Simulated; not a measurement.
C$_{2}$H$_{10}$AsIn (SMILES [AsH3].[CH3][InH][CH3]), singlet, geometry from GFN2-xTB (such geometries of metal compounds can be far from the true shape) (all electrons, no relativity), with bond 13-11 at 1.4 times its length; SC-NEVPT2/STO-3G, CASSCF(2,3) run with an electronic-structure code.

Input for the program:
Input:
```yaml
crystal:
  periodic: [false, false, false]
  atoms:
    - {symbol: In, position_ang: [0.40015813, 0.88944395, 0.30354111]}
    - {symbol: H, position_ang: [1.90495611, 0.18679902, -0.29622520]}
    - {symbol: C, position_ang: [-0.01363156, 0.57425054, 2.46428814]}
    - {symbol: H, position_ang: [-1.00336832, 0.95714290, 2.71344173]}
    - {symbol: H, position_ang: [0.72246894, 1.07535776, 3.09261573]}
    - {symbol: H, position_ang: [0.01726121, -0.49450840, 2.68189880]}
    - {symbol: C, position_ang: [-0.72888063, 2.13077661, -1.15377191]}
    - {symbol: H, position_ang: [-0.17308733, 3.02426862, -1.43752141]}
    - {symbol: H, position_ang: [-1.68269250, 2.43548914, -0.72289359]}
    - {symbol: H, position_ang: [-0.91874608, 1.54243200, -2.05285822]}
    - {symbol: As, position_ang: [-0.41626858, -1.84456320, -0.71125823]}
    - {symbol: H, position_ang: [0.27170292, -1.88780349, -2.03232494]}
    - {symbol: H, position_ang: [-1.51734373, -3.56555160, -1.23397490]}
    - {symbol: H, position_ang: [0.64844378, -2.70766751, -0.12659568]}
basis:
  gaussian:
    orbitals: STO-3G
magnetization: {spin_polarized: false}
correlation: {method: sc_nevpt2, electrons: all, active_space: {window: {electrons: 2, orbitals: 3}}}
```

The log (banner, timings and long lists left out):

```
Functional definition: HF
823 factors; integrals over basis functions are off by at most 7.8e-5 eV
mean field evaluation 1: about -216946.7299 eV, gradient 1.2e1 eV
mean field evaluation 2: about -216946.8002 eV, gradient 1.2e1 eV
mean field evaluation 4: about -216947.6769 eV, gradient 5.9e-1 eV
mean field evaluation 8: about -216947.6787 eV, gradient 2.0e-6 eV
mean field -216947.67873121 eV, -7972.6801409536 hartree, gradient 2.2e-6 eV, S^2 0.000000; 0 other end points of the search recorded, 0 dependent functions left out; unrestricted orbitals would lower it
reference -216947.67873121 eV, -7972.6801409536 hartree; 52, 52 occupied and 13, 13 virtual orbitals, 823 factors
state -216949.04515818 eV, -7972.7303562186 hartree
state -216949.04515818 eV, -7972.7303562186 hartree; corrected -216953.64299687 eV, -7972.8993236738 hartree
WARN: 1 active orbitals are nearly empty or full. The corrections depend on them more than the energy does, and are more stable in an active space without them
Total energy: -216953.64299687 eV, -7972.8993236738 hartree
```
